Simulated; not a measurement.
C6H10O, triplet, at a GFN2-xTB geometry (a higher spin typed on purpose: for a closed-shell molecule this is an excited state). Base run: MP2/STO-3G.

Here is a job for the program.
Input:
```yaml
crystal:
  periodic: [false, false, false]
  atoms:
    - {symbol: O, position_ang: [2.36106128, 0.44277604, 0.25723720]}
    - {symbol: C, position_ang: [1.13365009, 0.20047069, -0.01331276]}
    - {symbol: C, position_ang: [0.09077164, 1.31333637, 0.22839384]}
    - {symbol: C, position_ang: [-1.17819378, 1.01003033, -0.54363085]}
    - {symbol: C, position_ang: [-1.77543362, -0.32572408, -0.11187780]}
    - {symbol: C, position_ang: [-0.74431059, -1.42919847, -0.32745964]}
    - {symbol: C, position_ang: [0.52779214, -1.14352997, 0.44612814]}
    - {symbol: H, position_ang: [-0.12591387, 1.40045300, 1.30206483]}
    - {symbol: H, position_ang: [0.55624689, 2.23831196, -0.11286847]}
    - {symbol: H, position_ang: [-1.89956956, 1.81101126, -0.36035552]}
    - {symbol: H, position_ang: [-0.96186879, 0.98739082, -1.61340380]}
    - {symbol: H, position_ang: [-2.67856603, -0.53728156, -0.68634433]}
    - {symbol: H, position_ang: [-2.04820434, -0.28058690, 0.94492597]}
    - {symbol: H, position_ang: [-1.15320435, -2.38494651, 0.01150188]}
    - {symbol: H, position_ang: [-0.51645648, -1.51665306, -1.39148850]}
    - {symbol: H, position_ang: [1.29184323, -1.89710476, 0.25362361]}
    - {symbol: H, position_ang: [0.32154775, -1.11511178, 1.52500114]}
basis:
  gaussian:
    orbitals: STO-3G
magnetization: {spin_polarized: true, initial_magnetization: 2}
correlation: {method: mp2}
```

The base run was repeated with changes; each row names its change, and settings that it needs were set with it.

```json
[
 {"change": "base", "ΔE vs base (kcal/mol)": "0.000", "SCF-reference <S^2>": "2.004"},
 {"change": "charge = 0; multiplicity = 1", "ΔE vs base (kcal/mol)": "-57.59", "SCF-reference <S^2>": "0.000"},
 {"change": "charge = 1; multiplicity = 2", "ΔE vs base (kcal/mol)": "89.8", "SCF-reference <S^2>": "0.862"},
 {"change": "charge = -1; multiplicity = 2", "ΔE vs base (kcal/mol)": "100.6", "SCF-reference <S^2>": "0.756"},
 {"change": "charge = 1; multiplicity = 4", "ΔE vs base (kcal/mol)": "196.3", "SCF-reference <S^2>": "3.756"},
 {"change": "charge = 0; multiplicity = 7", "ΔE vs base (kcal/mol)": "707.4", "SCF-reference <S^2>": "12.026"},
 {"change": "charge = 0; multiplicity = 5", "ΔE vs base (kcal/mol)": "345.7", "SCF-reference <S^2>": "6.004"},
 {"change": "charge = 2; multiplicity = 3", "ΔE vs base (kcal/mol)": "441.6", "SCF-reference <S^2>": "2.228"}
]
```

All states are at the same geometry, so the differences are vertical. Another spin state of an ion may lie lower. Anions depend strongly on diffuse functions, and one that lies above the neutral species isn't bound at this level. A row whose <S^2> is well above S(S+1) is a mixture of spin states.
